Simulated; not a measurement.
Reaction R1 → P1 + P2, each structure at its B3LYP-D3(BJ)/def2-SVP stationary point, reached from a drawn start (curvature not checked).
R1: H12Si5 (SMILES [SiH3][Si]([SiH3])([SiH3])[SiH3]), charge 0, multiplicity 1.
P1, H8Si4 (SMILES [SiH2]=[Si]([SiH3])[SiH3]) (charge 0, multiplicity 1):
| atom | x (Å) | y (Å) | z (Å) |
|---|---|---|---|
| Si | -1.8011 | -1.2671 | 0.3878 |
| Si | 0.0056 | 0.2047 | 0.2926 |
| Si | 2.1649 | -0.5165 | -0.2142 |
| Si | -0.4614 | 2.2395 | -0.2478 |
| H | -1.8427 | -2.1556 | -0.8118 |
| H | -1.7084 | -2.1325 | 1.6009 |
| H | -3.0585 | -0.4669 | 0.4544 |
| H | 2.7397 | -1.2905 | 0.9258 |
| H | 3.0156 | 0.6826 | -0.4677 |
| H | 2.1755 | -1.3952 | -1.4217 |
| H | 0.5889 | 3.2765 | -0.4318 |
| H | -1.8185 | 2.8209 | -0.0664 |
P2: SiH4 (SMILES [SiH4]), charge 0, multiplicity 1.

P less R. No zero-point or thermal terms.

Cores are frozen in the correlated methods. CBS(a, b) extrapolates the correlation energy as X⁻³ and adds the Hartree–Fock energy of set b.

Run with an electronic-structure code. Each number belongs to the level named beside it.

**Question.** Estimate the reaction energy that wB97X-V/def2-TZVPP returns for this input.

**Answer.** 51.8 kcal/mol

**Question.** Give the reaction energy at the level MP2/CBS(cc-pV(T+d)Z, cc-pV(Q+d)Z) + ΔCCSD(T)/cc-pV(T+d)Z.

**Answer.** 45.8 kcal/mol

**Question.** Estimate the reaction energy that SCS-MP2/cc-pV(T+d)Z returns for this input.

**Answer.** 45.5 kcal/mol
